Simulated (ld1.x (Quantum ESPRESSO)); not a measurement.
**Pseudopotential generation for Fr: TM, PBE, fully relativistic.**

Input for ld1.x (Quantum ESPRESSO) 7.5:

```
&input
   title='Fr', zed=87., rel=2, dft='PBE', iswitch=3,
   config='[Rn] 6d-2 7s1 7p0', rel_dist='average',
   nld=5, rlderiv=4.55, eminld=-2.0, emaxld=5.0, deld=0.02
 /
 &inputp
   pseudotype=2, tm=.true., lloc=0,
   nlcc=.true., rcore=3.55,
   file_pseudopw='Fr.UPF', file_wfcaegen='ae.wfc', file_wfcncgen='nc.wfc', file_beta='beta', file_chi='chi'
 /
3
7P  2  1   0.00   0.00  3.80  3.80  0.0
6D  3  2  -2.00  -0.15  3.80  3.80  0.0
7S  1  0   1.00   0.00  4.20  4.20  0.0
 &test
   configts(1)='7s1 7p0'
 /
```

Command:

```bash
ld1.x < Fr.in > Fr.out
```

Resulting log (shortened: banner, matrices, multipoles, cross overlaps and the repeated all-electron block are left out):

```
Program LD1 v.7.5
 classical turning point too close to mesh           7           0          -1
 classical turning point too close to mesh           7           1           1
 classical turning point too close to mesh           7           1          -2
     --------------------------- All-electron run ----------------------------

     Fr
     dirac relativistic calculation

     atomic number is 87.00
     dft =PBE   lsd =0 sic =0 latt =0  beta=0.20 tr2=1.0E-14
     Exchange-correlation= PBE
                           (   1   4   3   4   0   0   0)
     mesh =1287 r(mesh) = 100.39294 a.u. xmin = -7.00 dx = 0.01250
     1 Ry =  13.60569312 eV, c = 137.03599908

     n l j   nl                  e(Ry)          e(Ha)          e(eV)
     Spin orbit split results
     1 0 0.5 1S 1( 2.00)     -7438.9041     -3719.4521   -101211.4470
     2 0 0.5 2S 1( 2.00)     -1359.4179      -679.7090    -18495.8229
     2 1 0.5 2P 1( 2.00)     -1308.0922      -654.0461    -17797.5005
     2 1 1.5 2P 1( 4.00)     -1094.1935      -547.0968    -14887.2612
     3 0 0.5 3S 1( 2.00)      -335.2444      -167.6222     -4561.2322
     3 1 0.5 3P 1( 2.00)      -312.0323      -156.0161     -4245.4156
     3 1 1.5 3P 1( 4.00)      -263.4942      -131.7471     -3585.0209
     4 0 0.5 4S 1( 2.00)       -81.0860       -40.5430     -1103.2315
     4 1 0.5 4P 1( 2.00)       -70.8287       -35.4144      -963.6737
     4 1 1.5 4P 1( 4.00)       -58.5504       -29.2752      -796.6182
     3 2 1.5 3D 1( 4.00)      -226.1218      -113.0609     -3076.5438
     3 2 2.5 3D 1( 6.00)      -216.0126      -108.0063     -2939.0018
     5 0 0.5 5S 1( 2.00)       -16.2242        -8.1121      -220.7420
     5 1 0.5 5P 1( 2.00)       -12.4640        -6.2320      -169.5809
     5 1 1.5 5P 1( 4.00)        -9.8347        -4.9174      -133.8085
     4 2 1.5 4D 1( 4.00)       -42.0382       -21.0191      -571.9592
     4 2 2.5 4D 1( 6.00)       -39.7550       -19.8775      -540.8942
     6 0 0.5 6S 1( 2.00)        -2.0766        -1.0383       -28.2535
     5 2 1.5 5D 1( 4.00)        -4.4245        -2.2122       -60.1983
     5 2 2.5 5D 1( 6.00)        -4.0598        -2.0299       -55.2366
     4 3 2.5 4F 1( 6.00)       -18.1715        -9.0857      -247.2354
     4 3 3.5 4F 1( 8.00)       -17.6116        -8.8058      -239.6174
     6 1 0.5 6P 1( 2.00)        -1.1431        -0.5715       -15.5522
     6 1 1.5 6P 1( 4.00)        -0.8087        -0.4043       -11.0027
     7 0 0.5 7S 1( 1.00)        -0.1596        -0.0798        -2.1717
     7 1 0.5 7P 1( 0.00)        -0.0557        -0.0278        -0.7577
     7 1 1.5 7P 1( 0.00)        -0.0409        -0.0205        -0.5571
     Averaged results
     1 0     1S 1( 2.00)     -7438.9041     -3719.4521   -101211.4470
     2 0     2S 1( 2.00)     -1359.4179      -679.7090    -18495.8229
     2 1     2P 1( 6.00)     -1165.4931      -582.7465    -15857.3410
     3 0     3S 1( 2.00)      -335.2444      -167.6222     -4561.2322
     3 1     3P 1( 6.00)      -279.6735      -139.8368     -3805.1524
     4 0     4S 1( 2.00)       -81.0860       -40.5430     -1103.2315
     4 1     4P 1( 6.00)       -62.6431       -31.3216      -852.3034
     3 2     3D 1(10.00)      -220.0563      -110.0282     -2994.0186
     5 0     5S 1( 2.00)       -16.2242        -8.1121      -220.7420
     5 1     5P 1( 6.00)       -10.7112        -5.3556      -145.7326
     4 2     4D 1(10.00)       -40.6683       -20.3341      -553.3202
     6 0     6S 1( 2.00)        -2.0766        -1.0383       -28.2535
     5 2     5D 1(10.00)        -4.2057        -2.1028       -57.2213
     4 3     4F 1(14.00)       -17.8515        -8.9258      -242.8823
     6 1     6P 1( 6.00)        -0.9201        -0.4601       -12.5192
     7 0     7S 1( 1.00)        -0.1596        -0.0798        -2.1717
     7 1     7P 1( 0.00)        -0.0459        -0.0229        -0.6240

     final scf error:  7.6E-15 reached in  36 iterations

     Etot =  -48657.522676 Ry,  -24328.761338 Ha, -662019.321649 eV

     Ekin =   58061.686469 Ry,   29030.843234 Ha,  789969.488297 eV
     Encl = -124296.334163 Ry,  -62148.167082 Ha,-1691137.778936 eV
     Eh   =   18443.157762 Ry,    9221.578881 Ha,  250931.944728 eV
     Exc  =    -866.032743 Ry,    -433.016372 Ha,  -11782.975737 eV

     normalization and overlap integrals

     s(1S/1S) =  1.000000  <r> =   0.0148  <r2> =    0.0003  r(max) =   0.0090
     s(2S/2S) =  1.000000  <r> =   0.0614  <r2> =    0.0045  r(max) =   0.0528
     s(2P/2P) =  1.000000  <r> =   0.0501  <r2> =    0.0032  r(max) =   0.0386
     s(2P/2P) =  1.000000  <r> =   0.0597  <r2> =    0.0043  r(max) =   0.0466
     s(3S/3S) =  1.000000  <r> =   0.1598  <r2> =    0.0294  r(max) =   0.1491
     s(3P/3P) =  1.000000  <r> =   0.1506  <r2> =    0.0265  r(max) =   0.1383
     s(3P/3P) =  1.000000  <r> =   0.1679  <r2> =    0.0328  r(max) =   0.1548
     s(4S/4S) =  1.000000  <r> =   0.3499  <r2> =    0.1383  r(max) =   0.3317
     s(4P/4P) =  1.000000  <r> =   0.3495  <r2> =    0.1392  r(max) =   0.3276
     s(4P/4P) =  1.000000  <r> =   0.3849  <r2> =    0.1684  r(max) =   0.3621
     s(3D/3D) =  1.000000  <r> =   0.1453  <r2> =    0.0248  r(max) =   0.1205
     s(3D/3D) =  1.000000  <r> =   0.1505  <r2> =    0.0264  r(max) =   0.1236
     s(5S/5S) =  1.000000  <r> =   0.7505  <r2> =    0.6301  r(max) =   0.7023
     s(5P/5P) =  1.000000  <r> =   0.7893  <r2> =    0.7004  r(max) =   0.7291
     s(5P/5P) =  1.000000  <r> =   0.8720  <r2> =    0.8546  r(max) =   0.8058
     s(4D/4D) =  1.000000  <r> =   0.3850  <r2> =    0.1710  r(max) =   0.3531
     s(4D/4D) =  1.000000  <r> =   0.3960  <r2> =    0.1807  r(max) =   0.3621
     s(6S/6S) =  1.000000  <r> =   1.7665  <r2> =    3.5008  r(max) =   1.5826
     s(5D/5D) =  1.000000  <r> =   1.0167  <r2> =    1.1806  r(max) =   0.8906
     s(5D/5D) =  1.000000  <r> =   1.0496  <r2> =    1.2587  r(max) =   0.9246
     s(4F/4F) =  1.000000  <r> =   0.3945  <r2> =    0.1839  r(max) =   0.3116
     s(4F/4F) =  1.000000  <r> =   0.4002  <r2> =    0.1892  r(max) =   0.3156
     s(6P/6P) =  1.000000  <r> =   2.0557  <r2> =    4.7907  r(max) =   1.7711
     s(6P/6P) =  1.000000  <r> =   2.3531  <r2> =    6.3010  r(max) =   2.0069
     s(7S/7S) =  1.000000  <r> =   5.5192  <r2> =   34.7706  r(max) =   4.5795
     s(7P/7P) =  1.000000  <r> =   7.8245  <r2> =   70.4258  r(max) =   6.4179
     s(7P/7P) =  1.000000  <r> =   8.8390  <r2> =   89.5981  r(max) =   7.2724

     ------------------------ End of All-electron run ------------------------

     --------------------- Generating NC pseudopotential ---------------------

      Generating local pot.: lloc=0, matching radius rcloc =   4.2000

      Computing core charge for nlcc:

       r > 3.57 : true rho core
       r < 3.57 : rho core = a sin(br)/r    a=   0.48  b=   0.77

      Integrated core pseudo-charge :   2.83

     Fully relativistic calculation: |psi|^2

     Wfc 7P LC norm =  0.99999236 SC norm =  0.00000739 missing  0.00000024

     Wfc 7P LC norm =  0.99999393 SC norm =  0.00000509 missing  0.00000098

      Wfc   7P  rcut= 3.797  Using Troullier-Martins method

      Wfc   7P  rcut= 3.797  Using Troullier-Martins method

      Wfc   6D  rcut= 3.797  Using Troullier-Martins method

      Wfc   6D  rcut= 3.797  Using Troullier-Martins method

     ------------------- End of pseudopotential generation -------------------

 classical turning point too close to mesh           7           0          -1
 classical turning point too close to mesh           7           1           1
 classical turning point too close to mesh           7           1          -2
     Computing logarithmic derivative in   4.55107
     Computing logarithmic derivative in   4.55107
     Computing the partial wave expansion
       no projector for channel:   0
     R is outside the sphere for l=    1 j= 0.50
     R is outside the sphere for l=    1 j= 1.50
     R is outside the sphere for l=    2 j= 1.50
     R is outside the sphere for l=    2 j= 2.50

     ---------------------- Testing the pseudopotential ----------------------

     Fr
     dirac relativistic calculation

     atomic number is 87.00   valence charge is  1.00
     dft =PBE   lsd =0 sic =0 latt =0  beta=0.20 tr2=1.0E-14
     mesh =1287 r(mesh) = 100.39294 xmin = -7.00 dx = 0.01250

     n l  j  nl             e AE (Ry)       e PS (Ry)    De AE-PS (Ry)
     1 0 0.5 7S   1( 1.00)       -0.15962       -0.15962        0.00000
     2 1 0.5 7P   1( 0.00)       -0.05569       -0.05569       -0.00000
     2 1 1.5 7P   1( 0.00)       -0.04095       -0.04095       -0.00000

     eps = 8.7E-15  iter =  8

     Etot =  -48657.522676 Ry,  -24328.761338 Ha, -662019.321649 eV
     Etotps =    -1.481308 Ry,      -0.740654 Ha,     -20.154222 eV

     Ekin =       0.091215 Ry,       0.045607 Ha,       1.241037 eV
     Encl =      -0.320416 Ry,      -0.160208 Ha,      -4.359478 eV
     Ehrt =       0.163300 Ry,       0.081650 Ha,       2.221811 eV
     Ecxc =      -1.415407 Ry,      -0.707703 Ha,     -19.257592 eV
     (Ecc =      -1.182964 Ry,      -0.591482 Ha,     -16.095043 eV)

     ---------------------- End of pseudopotential test ----------------------
```

Note: ghost states, extra bound levels that the all-electron valence spectrum of the same l lacks: p1/2 at -37.5 eV, p3/2 at -14.2 eV. A true bound ghost makes a file unfit for plane-wave use.

Generation and configuration tests took about 1.9 s on one core of a shared server CPU.

Transferability test of the new file with ld1.x, input:

```
&input
   title='Fr', zed=87., rel=2, dft='PBE', iswitch=2,
   config='[Rn] 6d-2 7s1 7p0', rel_dist='average'
 /
 &test
   file_pseudo='Fr.UPF', nconf=3,
   configts(1)='7s1 7p0',
   configts(2)='7s0.5 7p0',
   configts(3)='7s0 7p1'
 /
```

```bash
ld1.x < Fr.test.in > Fr.test.out
```

Pseudopotential blocks of its output, shortened (energy terms left out):

```
     ---------------------- Testing the pseudopotential ----------------------

     n l  j  nl             e AE (Ry)       e PS (Ry)    De AE-PS (Ry)
     1 0 0.5 7S   1( 1.00)       -0.15962       -0.15962        0.00000
     2 1 0.5 7P   1( 0.00)       -0.05569       -0.05569       -0.00000
     2 1 1.5 7P   1( 0.00)       -0.04095       -0.04095       -0.00000

     eps = 8.6E-15  iter =  8

     Etot =  -48657.522676 Ry,  -24328.761338 Ha, -662019.321649 eV
     Etotps =    -1.481308 Ry,      -0.740654 Ha,     -20.154222 eV

     ---------------------- End of pseudopotential test ----------------------

          ---------------------- Testing the pseudopotential ----------------------

     n l  j  nl             e AE (Ry)       e PS (Ry)    De AE-PS (Ry)
     1 0 0.5 7S   1( 0.50)       -0.29428       -0.29576        0.00147
     2 1 0.5 7P   1( 0.00)       -0.16533       -0.16624        0.00091
     2 1 1.5 7P   1( 0.00)       -0.14162       -0.14239        0.00077

     eps = 1.5E-16  iter =  4

     Etot =  -48657.409917 Ry,  -24328.704959 Ha, -662017.787495 eV
     Etotps =    -1.368251 Ry,      -0.684126 Ha,     -18.616006 eV
     dEtot_ae =       0.112758 Ry
     dEtot_ps =       0.113057 Ry,   Delta E=      -0.000299 Ry

     ---------------------- End of pseudopotential test ----------------------

          ---------------------- Testing the pseudopotential ----------------------

     n l  j  nl             e AE (Ry)       e PS (Ry)    De AE-PS (Ry)
     1 0 0.5 7S   1( 0.00)       -0.21428       -0.21543        0.00115
     2 1 0.5 7P   1( 0.33)       -0.10470       -0.10491        0.00020
     2 1 1.5 7P   1( 0.67)       -0.08871       -0.08874        0.00003

     eps = 3.3E-15  iter =  9

     Etot =  -48657.406026 Ry,  -24328.703013 Ha, -662017.734547 eV
     Etotps =    -1.364013 Ry,      -0.682007 Ha,     -18.558343 eV
     dEtot_ae =       0.116650 Ry
     dEtot_ps =       0.117295 Ry,   Delta E=      -0.000645 Ry

     ---------------------- End of pseudopotential test ----------------------
```
